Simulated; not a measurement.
Ligand exchange: GaH(CH3)2 + C2H7NO → Ga(CH3)2(NH2) + C2H6O

Species: GaH(CH3)2, singlet; C2H7NO (ethanolamine) `NCCO`, singlet; Ga(CH3)2(NH2), singlet; C2H6O (ethanol) `CCO`, singlet. The partners trade H for NH2: Ga–H and C–NH2 bonds give way to Ga–NH2 and C–H.

Shapes, held fixed at every level: PBE0-D4/def2-TZVP. Flexible molecules stand in one conformer, not always the lowest. Programs: an electronic-structure code. Electronic energies: no zero-point or thermal term.

| level | kind | ΔE (kJ/mol) | less CCSD(T)/def2-TZVPP |
| --- | --- | --- | --- |
| HF/def2-SVP | Hartree–Fock | -110.1 | +18.3 |
| HF/def2-TZVPP | Hartree–Fock | -119.3 | +9.1 |
| B3LYP-D4/def2-TZVPP | global hybrid | -125.3 | +3.1 |
| B2PLYP/def2-TZVPP | double hybrid | -129.3 | -0.9 |
| MP2/def2-TZVPP | perturbation theory | -134.4 | -6.0 |
| CCSD(T)/def2-SVP | coupled cluster or CI | -119.1 | +9.3 |
| CCSD/def2-SVP | coupled cluster or CI | -118.0 | +10.4 |
| CCSD(T)/def2-TZVPP | coupled cluster or CI | -128.4 | 0.0 |

The highest level, CCSD(T)/def2-TZVPP, gives ΔE = -128.4 kJ/mol; the levels span -134.4 to -110.1. The column of differences is taken from that level and isn't an error. No measured value is set beside it here. Relativity is left out for Ga. Outer-core shells of Ga are correlated in most correlated rows, in sets that cover them unevenly.

Timing: 19 timed runs behind this (inputs of 9 to 12 atoms) took 2 s to 4.9 min of wall time each (median 8.5 s), on 2 to 4 threads (processor not recorded), plus one NVIDIA H100 GPU for one of the runs. Some GPUs were shared with other jobs. The program was a development build.
